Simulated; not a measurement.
Consider the substitution at a C–Si bond: `C[Si](O)(O)O` + `[OH][GeH]([OH])[F]` → `C[O][GeH]([OH])[F]` + `O[SiH](O)O`.

Program: an electronic-structure code. Geometries: PBE0-D4/def2-TZVP. ΔE: electronic, gas phase. CCSD(T)/CBS adds triple-zeta CCSD(T) − MP2 to the extrapolated MP2 energy (def2 sets, frozen cores). DFT in def2-TZVPP. B3LYP here is the variant with VWN-RPA as its local correlation; programs differ in this. For Ge outer-core shells are correlated without core-valence functions, which leaves a few kJ/mol of doubt a bond. Scalar relativity is left out up to krypton. One conformer a species, not always the lowest.

(1) Is it downhill or uphill in electronic energy at CCSD(T)/CBS, and by how much? (Best estimate.)

(2) What do these levels give: r2SCAN-D4, B3LYP-D4, r2SCAN, CCSD/def2-TZVPP, SCS-MP2/def2-QZVPP, HF/CBS(def2)? (Estimate.)

Largest T1 diagnostic among the species: 0.012.

Results:

(1) Computed: Uphill: ΔE = +25.8 kcal/mol.

(2) The calculation gave: r2SCAN-D4 26.3, B3LYP-D4 24.4, r2SCAN 26.2, CCSD/def2-TZVPP 25.0, SCS-MP2/def2-QZVPP 24.9, HF/CBS(def2) 22.2 kcal/mol.

In def2-TZVPP, CCSD(T) changes the Hartree–Fock value by +2.8 kcal/mol (the triples alone add +0.1 kcal/mol) and MP2 changes it by +4.2 kcal/mol.

Wall times of runs on species here (7 to 11 atoms): PBE0-D4/def2-TZVPP single point (4 runs), 1.5 to 4 s each; PBE0-D4/def2-TZVP vibrational analysis (3 runs), 68 to 90 s each. They ran on 2 to 4 threads of AMD EPYC 7R13 (where recorded). Some hosts were shared, so the times are rough. The program was a development build.
